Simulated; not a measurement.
Cost and result for the atomization energy of C₂H₇BO₂S (`BSC(O)OC`) (13 atoms, 12 bonds).

| atom | x (Å) | y (Å) | z (Å) |
| --- | --- | --- | --- |
| B1 | -1.409 | -1.886 | 0.193 |
| S2 | 0.280 | -1.501 | 0.452 |
| C3 | 0.257 | 0.340 | 0.814 |
| O4 | 0.651 | 0.589 | 2.099 |
| O5 | 1.099 | 1.005 | -0.051 |
| C6 | 0.639 | 1.079 | -1.382 |
| H7 | -2.240 | -1.028 | 0.240 |
| H8 | -1.678 | -3.024 | -0.035 |
| H9 | -0.788 | 0.651 | 0.709 |
| H10 | 1.603 | 0.445 | 2.158 |
| H11 | 1.348 | 1.702 | -1.924 |
| H12 | -0.356 | 1.539 | -1.427 |
| H13 | 0.595 | 0.088 | -1.845 |

Charge 0, multiplicity 1. The structure was optimised at the PBE0-D4/def2-TZVP level. It is one conformer, not always the lowest. Program: an electronic-structure code. All runs use 2 threads of an AMD EPYC 7R13 on a shared host and a share of an NVIDIA H100 80 GB. Times are those of one run each, without the atoms' runs, and a repeat can differ threefold. Electronic energies, without spin–orbit coupling; frozen cores. CCSD(T)/CBS adds CCSD(T) − MP2 in def2-TZVPP to the MP2 limit, and its time is that of the two runs behind it. T1 = 0.014. B3LYP takes the VWN-RPA correlation (the form of Gaussian; ORCA's B3LYP/G).

CCSD(T)/CBS is a level of theory with its own doubt, some kJ/mol a heavy atom from the limit and from the frozen cores, so smaller differences don't rank the functionals.

```
                             level  functions  wall time
                PBE0-D4/def2-TZVPP        295        4 s
r2SCAN-D4/def2-TZVPP (with forces)        295      4.5 s
   PBE-D4/def2-TZVPP (with forces)        295        6 s
                    MP2/def2-QZVPP        565      6.5 s
 B3LYP-D4/def2-TZVPP (with forces)        295        7 s
                 B2PLYP/def2-TZVPP        295        9 s
  ωB97M-V/def2-TZVPP (with forces)        295       12 s
                ωB97X-V/def2-TZVPP        295       13 s
                CCSD(T)/def2-TZVPP        295       14 s
                 CCSD(T)/CBS(def2)          –       21 s
```

(1) What atomization energy does each give, and how far from CCSD(T)/CBS? (Estimate.)

Results:

(1) Computed: 
| level | atomization (kcal/mol) | difference from CCSD(T)/CBS | per bond |
| --- | --- | --- | --- |
| PBE0-D4/def2-TZVPP | 1164.3 | 6.9 | 0.6 |
| r2SCAN-D4/def2-TZVPP (with forces) | 1166.7 | 9.3 | 0.8 |
| PBE-D4/def2-TZVPP (with forces) | 1191.5 | 34.1 | 2.8 |
| MP2/def2-QZVPP | 1168.9 | 11.5 | 1.0 |
| B3LYP-D4/def2-TZVPP (with forces) | 1158.4 | 1.0 | 0.1 |
| B2PLYP/def2-TZVPP | 1145.5 | -11.9 | -1.0 |
| ωB97M-V/def2-TZVPP (with forces) | 1164.7 | 7.3 | 0.6 |
| ωB97X-V/def2-TZVPP | 1162.0 | 4.6 | 0.4 |
| CCSD(T)/def2-TZVPP | 1126.6 | -30.8 | -2.6 |
| CCSD(T)/CBS(def2) | 1157.4 | 0.0 | 0.0 |

From PBE to PBE0 (25 % exact exchange), in def2-TZVPP and without D4, the atomization energy moves by −26.3 kcal/mol: exact exchange takes away binding that semilocal exchange gives to molecules. In def2-TZVPP, CCSD(T) changes the Hartree–Fock value by +304.1 kcal/mol (the triples alone add +20.2 kcal/mol) and MP2 changes it by +328.4 kcal/mol; breaking electron pairs costs correlation energy, which Hartree–Fock lacks. The D4 term adds +10.4 kcal/mol with B3LYP and +5.5 kcal/mol with PBE0; it sums over pairs of atoms, weighted by their polarisabilities, and B3LYP, whose exchange is more repulsive, gets the larger term.
